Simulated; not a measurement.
Results of a calculation; reference values are marked as such.
Correlation energies from several functionals, in hartree. Species: S+ [Ne] 3s2 3p3; Cn [Rn] 5f14 6d10 7s2; Mg [Ne] 3s2. Level of theory: non-relativistic Kohn-Sham, r2SCAN, spin-polarised, spherical densities, point nucleus; meta-GGA in the generalised Kohn-Sham scheme (a radial shooting solver on a logarithmic mesh with Libxc functionals). Every spin shell is full or empty, so the densities are truly spherical. Functionals are evaluated on that one density, not self-consistently.

functional        S+       Cn        Mg
PW92         -1.1570  -12.205  -0.88776
VWN5         -1.1630  -12.251  -0.89188
PZ           -1.1515  -12.223  -0.88516
Wigner      -0.69827  -6.0871  -0.60467
Chachiyo     -1.1336  -12.085  -0.87063
LYP         -0.58827  -6.2575  -0.46010
PW91        -0.59710  -7.9270  -0.44964
AM05         -1.0484  -11.581  -0.79849
OP (B88)    -0.56365  -6.1741  -0.44399
TPSS        -0.54813  -7.4180  -0.41466
r2SCAN      -0.54397  -7.4711  -0.41317
B95         -0.63040  -9.2850  -0.46950
Tao-Mo      -0.49595  -7.2939  -0.36974

Timing: 3 timed runs behind this took 0.19 to 0.52 s of wall time each, on one thread (processor not recorded).
